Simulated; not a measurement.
Trend from Ne4+ to Rn4+: ionisation energy by Delta-SCF between NIST ground configurations, and size. All-electron calculation, scalar-relativistic Kohn-Sham, PBE, spin-polarised, spherical densities, finite nucleus; open shells are filled with parallel spins first (spin-orbit coupling, left out, can overturn this in heavy ions); Fermi nuclear charge, rms radius of each element as measured or else 0.836 A^(1/3) + 0.57 fm. Program: a radial shooting solver on a logarithmic mesh with Libxc functionals.

species,configuration,configuration of the ion,IE (eV),NIST (eV),kind,r at 0.001 e/bohr^3 (bohr)
Ne4+,[He] 2s2 2p2,[He] 2s2 2p1,127.03,126.25,exp.,2.00
Ar4+,[Ne] 3s2 3p2,[Ne] 3s2 3p1,74.880,74.8,semi-emp.,2.78
Kr4+,[Ar] 3d10 4s2 4p2,[Ar] 3d10 4s2 4p1,64.236,64.7,semi-emp.,3.05
Xe4+,[Kr] 4d10 5s2 5p2,[Kr] 4d10 5s2 5p1,54.209,54.1,semi-emp.,3.42
Rn4+,[Hg] 6p2,[Hg] 6p1,50.648,53,theory,3.54

Reference values: NIST Atomic Spectra Database (exp. = measured, semi-emp. = semi-empirical, theory = theoretical value adopted there). Open shells are spherical and high-spin; term and fine-structure splittings are not resolved. Spin-orbit splitting is averaged out at the scalar-relativistic level.

Timing: 10 timed runs behind this needed 0.08 to 0.32 s of wall time each (median 0.17 s), on one thread (processor not recorded).
